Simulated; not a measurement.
The numbers below are computed, except where a source is named.
Species: the astatine ion At4+. Configuration: [Hg] 6p0.75 6d0.25 (fractional occupations, a model configuration).

Level of theory: scalar-relativistic Kohn-Sham, PBE, spin-polarised, spherical densities, finite nucleus; open shells are filled with parallel spins first (spin-orbit coupling, left out, can overturn this in heavy ions); Fermi nuclear charge, rms radius 5.5391 fm (a radial shooting solver on a logarithmic mesh with Libxc functionals).

Energy parts (eV):
total: -621952.72
kinetic: 710046.70
electron-nucleus: -1554528.31
Hartree: 233677.38
exchange-correlation: -11148.49

Orbitals (lengths in bohr, moments of r in powers of bohr):
orbital  occ.  eigenvalue (eV)      <r^2>       <r^4>   <1/r>
1s up       1        -95900.82  0.0003253   2.954e-07   107.2
1s down     1        -95900.80  0.0003253   2.954e-07   107.2
2s up       1        -17423.10   0.004911  0.00004198   25.21
2s down     1        -17423.09   0.004911  0.00004198   25.21
2p up       3        -14831.36   0.004236  0.00003569   21.86
2p down     3        -14831.34   0.004236  0.00003569   21.86
3s up       1        -4283.885    0.03151    0.001496   9.337
3s down     1        -4283.871    0.03151    0.001496   9.337
3p up       3        -3548.160    0.03294    0.001698   8.373
3p down     3        -3548.144    0.03294    0.001698   8.373
3d up       5        -2830.359    0.02731    0.001304   7.834
3d down     5        -2830.343    0.02731    0.001304   7.834
4s up       1        -1041.908     0.1489     0.03184   4.040
4s down     1        -1041.884     0.1489     0.03184   4.040
4p up       3        -800.8304     0.1713     0.04307   3.613
4p down     3        -800.8051     0.1713     0.04307   3.613
4d up       5        -531.8778     0.1903     0.05651   3.255
4d down     5        -531.8492     0.1903     0.05650   3.255
4f up       7        -237.6567     0.2070     0.08071   2.883
4f down     7        -237.6244     0.2069     0.08068   2.884
5s up       1        -229.2139     0.6953      0.6874   1.742
5s down     1        -229.1369     0.6953      0.6870   1.742
5p up       3        -159.6277     0.8980       1.175   1.500
5p down     3        -159.5442     0.8971       1.172   1.501
5d up       5         -82.0649      1.405       3.106   1.181
5d down     5         -81.8791      1.395       3.054   1.184
6s up       1         -58.7135      3.648       18.86  0.7142
6s down     1         -57.9053      3.623       18.63  0.7183
6p up    0.75         -42.9082      5.242       39.22  0.5876
6p down     0         -41.9536      5.228       39.01  0.5892
6d up    0.25         -26.1919      9.794       137.9  0.4287
6d down     0         -25.2158      9.706       135.2  0.4293

The highest occupied level is 6d up at -26.192 eV. The configuration is held as typed, so some empty levels lie below it. The density falls to 0.001 e/bohr^3 at r = 3.61 bohr.

The run behind this took 0.33 s of wall time on one thread (processor not recorded).
